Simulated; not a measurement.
Problem. These are the eigenvalues of the occupied orbitals of an atom or ion with whole-number occupations (hartree). Calculated with a radial shooting solver on a logarithmic mesh with Libxc functionals: non-relativistic Kohn-Sham, TPSS, spin-polarised, spherical densities, point nucleus; meta-GGA in the generalised Kohn-Sham scheme.

| orbital | eigenvalue |
|---|---|
| 1s down | -4608.186 |
| 1s up | -4608.186 |
| 2s up | -842.2987 |
| 2s down | -842.2353 |
| 2p up | -818.5511 |
| 2p down | -818.5037 |
| 3s up | -242.7060 |
| 3s down | -242.6829 |
| 3p up | -230.8922 |
| 3p down | -230.8689 |
| 3d up | -208.9373 |
| 3d down | -208.8938 |
| 4s up | -86.67049 |
| 4s down | -86.64565 |
| 4p up | -80.99921 |
| 4p down | -80.96610 |
| 4d up | -70.42363 |
| 4d down | -70.37229 |
| 4f up | -55.70123 |
| 4f down | -55.64353 |
| 5s up | -40.52975 |
| 5s down | -40.23470 |
| 5p up | -38.00490 |
| 5p down | -37.71054 |
| 5d up | -33.41566 |

Which element is it, and in what charge state? The configuration may be excited. Open shells, if any, are filled with parallel spins first.

Solution. Z = 102, nobelium, charge +30: No30+ in [Xe] 4f14 5d4. The list shows which subshells hold electrons but not how many an open one holds; the 1s level, -4608.2 hartree, gives Z - s = 96.0 by -(Z - s)^2/2, which with screening narrows Z to a few neighbours, and the depths of the outer levels then fix element, charge and occupations together.

The calculation behind this took 0.29 s (wall time) on one thread (processor not recorded).
